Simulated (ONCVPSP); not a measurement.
# Building the ONCV potential for promethium (Pm) (BLYP, scalar-relativistic).

ONCVPSP 4.0.1 input, shortened (lines: element, Z, core and valence counts, functional; n l f; lmax; l rc ep ncon nbas qcut; lloc lpopt rc5 dvloc0; l nproj debl; icmod fcfact rcfact), BLYP, scalar-relativistic:

```
  Pm 61.00   12    2  -106131      upf
    1    0    2.00
    2    0    2.00
    2    1    6.00
    3    0    2.00
    3    1    6.00
    3    2   10.00
    4    0    2.00
    4    1    6.00
    4    2   10.00
    4    3    4.00
    5    0    2.00
    5    1    6.00
    5    2    1.00
    6    0    2.00
    2
    0    3.85    0.00    5    9    1.80
    1    2.80    0.09    3    7    3.20
    2    2.80    0.00    3    8    5.20
    1    5    2.80    0.00
    0    2    3.60
    1    0    3.40
    2    2    1.40
    1    0.50    0.00
```

All-electron outer shells of the reference configuration (BLYP, scalar-relativistic, ld1.x):

| shell | level (eV) | outermost node (bohr) | outermost maximum (bohr) |
| --- | --- | --- | --- |
| 4f | -7.24 | – | 0.62 |
| 6s | -3.79 | 1.70 | 3.50 |
| 5d | -2.67 | 0.85 | 2.07 |

Problem. Is a potential produced?

Solution. No. ONCVPSP 4.0.1 stopped with "ERROR pspot: first pseudo wave function has node, program will stop": the optimised pseudo-wave of the first projector has a node, so the radial equation cannot be inverted for a potential. It happened in the p channel.

Time and hardware: the ONCVPSP run behind this lasted 2 s of wall time on one thread (processor not recorded).
